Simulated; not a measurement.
Someone proposes this structure and relaxes it. SnH4, start shape: square planar.

```xyz
5

Sn     0.0000     0.0000     0.0000
H      1.7696     0.0000     0.0000
H      0.0000     1.7696     0.0000
H     -1.7696     0.0000     0.0000
H      0.0000    -1.7696     0.0000
```
Charge 0, spin multiplicity 1.

### Question
Describe the outcome of relaxing it with frozen-core CCSD(T)/def2-TZVP with def2 ECPs, restricted as run.

### Answer
After 4 energy evaluations the energy has fallen by 0.85 kJ/mol and the intended bonds are there, in a shape that is square planar. The end point (D4h): first-order saddle, 2390i cm⁻¹. The lowest imaginary mode moves mainly H2, H3, H4, H5. The symmetry of the start probably held the run here.
Displaced along the imaginary mode, the structure relaxes by a further 339.8 kJ/mol and now the bonds are those of the previous point, in a shape that is tetrahedral (now against before: H–Sn 1.70 against 1.79 Å; sorted bond angles differing by up to 71°). The end point (Td): minimum.

Final distances Sn1–H2 1.697 Å, Sn1–H3 1.697 Å, Sn1–H4 1.697 Å, Sn1–H5 1.697 Å; angles at Sn1 109, 109, 109, 109, 109, 109°.

Frozen orbitals beyond the core potentials: 4. Bonds are judged by distance (1.2 times the sum of covalent radii, 1.32 for bridging hydrogen, 1.5 where pieces are held stiffly; atoms across a flat four-ring of two O, N, S or halogen bridges, and doubly bridged s-block atoms, are not joined).
